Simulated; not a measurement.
Exchange energies: the exact (Fock) value of the Kohn-Sham orbitals and density-functional approximations, as 100 (|E| - |E exact|)/|E exact|, negative where the magnitude is too small. Species: Ar7+ [Ne] 3s1; Po4+ [Hg]. Method: non-relativistic Kohn-Sham, PBE, spin-polarised, spherical densities, point nucleus; computed with a radial shooting solver on a logarithmic mesh with Libxc functionals. Every spin shell is full or empty, so the densities are truly spherical. Functionals are evaluated on that one density, not self-consistently.

functional	Ar7+	Po4+
exact (hartree)	-26.7431	-372.051
LDA	-8.25	-3.75
B88	-0.09	+0.04
PBEsol	-3.66	-1.78
PW91	-0.27	+0.02
PW86	+0.37	-0.43
AM05	-7.14	-3.55
TPSS	+0.14	-0.46
SCAN	+0.25	+0.03
MS2	+0.03	-0.69

Timing: of two timed runs behind this, the shorter took 0.1 s of wall time and the longer 0.27 s, on one thread (processor not recorded).
